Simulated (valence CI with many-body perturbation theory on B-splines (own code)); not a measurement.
# Rf23+: electric-dipole lines

Computed by valence CI with perturbative core correlation (CI+MBPT): three valence electrons over a frozen Dirac-Fock core [Xe] 4f14 5d10, radial functions for each j: 8 s, 8 p, 9 d, 9 f, 6 g, 3 h, 2 i, with the one-electron correlation potential Σ1 (screened to all orders), the two-electron term Σ2, the three-electron term Σ3, Breit, model QED; selected single and double excitations, second order for the rest (own B-spline code, finite nucleus).

No measured levels were compared; by estimate terms of the open shell hold to a few per cent of their energy, and close levels can change places; configurations with another count of f electrons can be misplaced by thousands of cm⁻¹. Core correlation moves these levels by up to 13000 cm⁻¹, and in measured spectra 5 to 20 % of such shifts remained as error; rates that hang on mixing are uncertain with them. The start configuration was taken from a lighter ion of the sequence.

Lines 51 to 100 of 224 in falling wavelength, among levels below 34.590 eV, chosen from the strongest by gf and those to the six lowest levels. Wavelengths and rates use the calculated energies, so an error of 2000 cm⁻¹ moves a line at 1225 Å by 2.4 % and its rate by three times that or more. Electric multipoles are in the length gauge, E1 and E2 with the static RPA response of the core. Weak lines are less certain than strong ones. Lines between different terms over intervals too small for the method are left out, as are lines whose strength nearly cancels. The highest levels of a list are the least certain.

Levels are named by their leading jj configuration (3d3/2^4 stands for four electrons in 3d with j = 3/2), which in mixed levels can hold well under half, so a name can repeat and another be missing. Letters in brackets count levels of one name in rising energy.

```csv
λ vac (Å),Upper,Lower,A (s⁻¹),S (a.u.) with core polarisation,S without
1225,(5f5/2^3) J=9/2,(5f5/2^2 6s) J=7/2,2.32e+04,2.10e-04,3.08e-04
1219,(5f5/2^2 5f7/2) J=11/2 [b],(5f5/2 5f7/2 6s) J=11/2 [b],3.66e+05,3.93e-03,5.81e-03
1217,(5f5/2 5f7/2^2) J=9/2 [a],(5f7/2^2 6s) J=9/2,1.12e+05,9.92e-04,1.47e-03
1210,(5f5/2^2 5f7/2) J=7/2 [a],(5f5/2 5f7/2 6s) J=5/2 [a],2.05e+05,1.43e-03,2.14e-03
1207,(5f5/2 5f7/2^2) J=11/2 [a],(5f7/2^2 6s) J=13/2,9.89e+04,1.03e-03,1.51e-03
1205,(5f5/2^2 5f7/2) J=9/2 [a],(5f5/2 5f7/2 6s) J=7/2 [a],3.32e+04,2.86e-04,4.28e-04
1194,(5f5/2^2 5f7/2) J=15/2,(5f5/2 5f7/2 6s) J=13/2,1.72e+04,2.31e-04,3.35e-04
1191,(5f5/2^3) J=3/2,(5f5/2^2 6s) J=5/2,7.43e+05,2.48e-03,3.67e-03
1187,(5f5/2^2 5f7/2) J=3/2 [b],(5f5/2 5f7/2 6s) J=5/2 [b],1.40e+05,4.61e-04,6.79e-04
1185,(5f5/2^2 5f7/2) J=3/2 [b],(5f5/2 5f7/2 6s) J=3/2 [a],1.32e+05,4.33e-04,6.31e-04
1182,(5f5/2^2 5f7/2) J=5/2 [b],(5f5/2 5f7/2 6s) J=5/2 [b],1.78e+05,8.70e-04,1.30e-03
1180,(5f5/2^2 5f7/2) J=5/2 [b],(5f5/2 5f7/2 6s) J=3/2 [a],1.82e+05,8.85e-04,1.30e-03
1171,(5f5/2 5f7/2 6s) J=5/2 [b],(5f7/2 6s^2) J=7/2,4.57e+04,2.17e-04,3.22e-04
1153,(5f5/2 5f7/2^2) J=9/2 [b],(5f7/2^2 6s) J=11/2,4.58e+04,3.46e-04,5.08e-04
1148,(5f5/2 5f7/2^2) J=3/2 [a],(5f5/2 5f7/2 6s) J=1/2,4.79e+05,1.43e-03,2.10e-03
1139,(5f5/2 5f7/2^2) J=13/2 [a],(5f5/2 5f7/2 6s) J=11/2 [b],6.78e+04,6.93e-04,1.04e-03
1122,(5f5/2 5f7/2^2) J=11/2 [b],(5f7/2^2 6s) J=11/2,3.01e+04,2.52e-04,3.57e-04
1115,(5f5/2^2 5f7/2) J=5/2 [a],(5f5/2 5f7/2 6s) J=7/2 [a],1.22e+05,5.01e-04,7.39e-04
1112,(5f5/2^3) J=3/2,(5f5/2^2 6s) J=3/2,2.88e+05,7.80e-04,1.15e-03
1097,(5f5/2 5f7/2^2) J=5/2 [b],(5f7/2^2 6s) J=5/2,1.77e+05,6.93e-04,1.03e-03
1091,(5f5/2^2 5f7/2) J=7/2 [a],(5f5/2 5f7/2 6s) J=7/2 [a],1.05e+05,5.39e-04,7.84e-04
1080,(5f5/2^2 5f7/2) J=11/2 [b],(5f5/2 5f7/2 6s) J=13/2,4.32e+05,3.22e-03,4.78e-03
1074,(5f5/2 5f7/2^2) J=13/2 [b],(5f7/2^2 6s) J=11/2,4.10e+05,3.52e-03,5.20e-03
1038,(5f5/2 5f7/2^2) J=11/2 [b],(5f7/2^2 6s) J=13/2,3.14e+04,2.08e-04,3.10e-04
1032,(5f5/2 5f7/2^2) J=3/2 [a],(5f5/2 5f7/2 6s) J=3/2 [b],2.67e+05,5.79e-04,8.68e-04
1029,(5f5/2^2 5f7/2) J=5/2 [b],(5f5/2 5f7/2 6s) J=7/2 [b],1.45e+05,4.69e-04,7.00e-04
1023,(5f5/2^3) J=5/2,(5f5/2^2 6s) J=5/2,2.71e+04,8.57e-05,1.32e-04
1013,(5f5/2 5f7/2^2) J=7/2 [b],(5f7/2^2 6s) J=9/2,6.56e+04,2.70e-04,3.95e-04
1009,(5f5/2 5f7/2^2) J=1/2,(5f5/2 5f7/2 6s) J=1/2,2.32e+05,2.35e-04,3.50e-04
1003,(6s^2 6p1/2) J=1/2,(5f5/2 5f7/2 6s) J=3/2 [b],2.75e+05,2.74e-04,4.00e-04
997.5,(5f5/2 5f7/2 6s) J=7/2 [a],(5f5/2 6s^2) J=5/2,4.60e+04,1.80e-04,2.70e-04
997.3,(5f5/2 5f7/2^2) J=13/2 [b],(5f7/2^2 6s) J=13/2,4.25e+05,2.91e-03,4.26e-03
990.4,(5f5/2^2 5f7/2) J=11/2 [b],(5f5/2 5f7/2 6s) J=9/2 [b],1.69e+05,9.74e-04,1.45e-03
988.4,(5f5/2^2 5f7/2) J=7/2 [b],(5f5/2 5f7/2 6s) J=9/2 [a],3.43e+04,1.31e-04,1.91e-04
976.6,(5f5/2 5f7/2^2) J=7/2 [a],(5f5/2 5f7/2 6s) J=5/2 [b],5.16e+04,1.90e-04,2.83e-04
966.9,(5f7/2^2 6s) J=9/2,(5f7/2 6s^2) J=7/2,2.85e+05,1.27e-03,1.90e-03
965.1,(5f5/2 5f7/2^2) J=5/2 [a],(5f5/2 5f7/2 6s) J=3/2 [b],6.17e+04,1.64e-04,2.36e-04
963.5,(5f5/2^3) J=5/2,(5f5/2^2 6s) J=3/2,2.46e+05,6.52e-04,9.52e-04
962.0,(5f7/2^3) J=3/2,(5f7/2^2 6s) J=3/2,1.03e+06,1.82e-03,2.67e-03
951.5,(5f5/2^2 5f7/2) J=9/2 [b],(5f5/2 5f7/2 6s) J=9/2 [b],1.34e+05,5.69e-04,8.58e-04
948.0,(5f5/2^2 5f7/2) J=11/2 [a],(5f5/2^2 6s) J=9/2,6.31e+03,3.18e-05,4.48e-05
947.3,(5f5/2 5f7/2^2) J=3/2 [b],(5f5/2 5f7/2 6s) J=1/2,2.50e+05,4.19e-04,6.21e-04
922.9,(5f5/2^2 5f7/2) J=5/2 [b],(5f5/2 5f7/2 6s) J=7/2 [a],3.14e+05,7.32e-04,1.08e-03
918.4,(6s^2 6p1/2) J=1/2,(5f5/2 5f7/2 6s) J=3/2 [a],2.05e+05,1.57e-04,2.29e-04
917.9,(5f5/2 5f7/2^2) J=1/2,(5f5/2 5f7/2 6s) J=3/2 [b],3.52e+05,2.69e-04,3.92e-04
915.5,(5f5/2 5f7/2 6s) J=5/2 [a],(5f5/2 6s^2) J=5/2,2.00e+05,4.56e-04,6.69e-04
912.0,(5f7/2^3) J=9/2,(5f7/2^2 6s) J=7/2,1.29e+06,4.82e-03,7.17e-03
911.9,(5f5/2^2 5f7/2) J=11/2 [b],(5f5/2 5f7/2 6s) J=9/2 [a],3.66e+05,1.64e-03,2.43e-03
911.2,(5f5/2 5f7/2^2) J=7/2 [d],(5f7/2^2 6s) J=5/2,3.73e+04,1.11e-04,1.62e-04
897.3,(5f5/2 5f7/2 6s) J=7/2 [b],(5f5/2 6s^2) J=5/2,9.83e+04,2.80e-04,4.14e-04
```

Cost: the run behind this took 4 min (wall time) on one thread of Intel Xeon Platinum 8259CL (Skylake/Cascade Lake). The host was shared with other jobs, which can slow a run.
